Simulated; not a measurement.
Program: an electronic-structure code. Geometries: PBE0-D4/def2-TZVP. ΔE: electronic, gas phase. CCSD(T)/CBS adds triple-zeta CCSD(T) − MP2 to the extrapolated MP2 energy (def2 sets, frozen cores). Functionals use def2-TZVPP. B3LYP here is the variant with VWN-RPA as its local correlation; programs differ in this. Each species was taken in one conformer, which may not be the lowest.

Reaction (ligand exchange at the Si–C bond): `CCBC[SiH3]` + `C=C(C)O` → `C=C(C)O[SiH3]` + `CBCC`

CCSD(T)/CBS gives -60.0 kJ/mol.

Another level gave -62.9 kJ/mol. Which?
A. BHLYP/def2-TZVPP
B. PBE/def2-TZVPP
C. B3LYP/def2-TZVPP
D. PBE-QIDH/def2-TZVPP

C. B3LYP -62.9, PBE-QIDH -55.4, PBE -46.6, BHLYP -68.8 kJ/mol.

Largest T1 diagnostic among the species: 0.012.

In def2-TZVPP, CCSD(T) changes the Hartree–Fock value by +16.2 kJ/mol (the triples alone add +2.4 kJ/mol) and MP2 changes it by +15.5 kJ/mol. At CCSD(T), def2-SVP lies +8.8 kJ/mol from the extrapolated value and def2-TZVPP +0.9 kJ/mol.

CCSD(T)/CBS has its own doubt, a few kJ/mol and more with outer-core shells, so smaller differences from it don't rank the levels.

Wall-clock times of runs on species here (10 to 16 atoms): PBE0-D4/def2-TZVPP single point (4 runs), 1.4 to 4.6 s each; CCSD(T)/def2-TZVPP single point (4 runs), 44 s to 23 min each. They ran on 2 to 4 threads of Arm Neoverse V1 or Intel Xeon Platinum 8488C (where recorded). Some hosts were shared, and the program was a development build.
